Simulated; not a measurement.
Cf XLIX, 50 electrons, occupied as [Kr] 4d10 4f4. Calculated with a radial shooting solver on a logarithmic mesh with Libxc functionals: non-relativistic Kohn-Sham, PBE, spin-polarised, spherical densities, point nucleus; open shells are filled with parallel spins first (spin-orbit coupling, left out, can overturn this in heavy ions); relativity is left out, which matters for an element this heavy.

Unscreened Slater integrals over Kohn-Sham orbitals (hartree). They are taken over the spin-up orbitals.

integral,value
"F0(4f,4f)",3.3007
"F2(4f,4f)",1.7788
"F4(4f,4f)",1.1690
"F6(4f,4f)",0.85802
"F0(4f,4d)",3.0942
"F2(4f,4d)",1.5360
"F4(4f,4d)",0.99387
"G1(4f,4d)",1.5101
"G3(4f,4d)",1.0611
"G5(4f,4d)",0.78556
"F0(4f,4p)",3.0215
"F2(4f,4p)",1.4930
"G2(4f,4p)",1.0869
"G4(4f,4p)",0.81833
"F0(4f,4s)",2.9983
"G3(4f,4s)",0.90082
"F0(4d,4d)",2.9766
"F2(4d,4d)",1.5225
"F4(4d,4d)",1.0377
"F0(4d,4p)",2.9128
"F2(4d,4p)",1.4921
"G1(4d,4p)",1.8033
"G3(4d,4p)",1.1688
"F0(4d,4s)",2.8909
"G2(4d,4s)",1.3687
"F0(4p,4p)",2.8635
"F2(4p,4p)",1.4978
"F0(4p,4s)",2.8433
"G1(4p,4s)",1.9131
"F0(4s,4s)",2.8256

Derived for the open shells (J is the average intra-shell exchange parameter used in DFT+U). 4f: F4/F2 = 0.657, F6/F2 = 0.482, J = (286 F2 + 195 F4 + 250 F6)/6435 = 0.1478 hartree.

Run time: the run behind this took 0.18 s on one thread (processor not recorded).
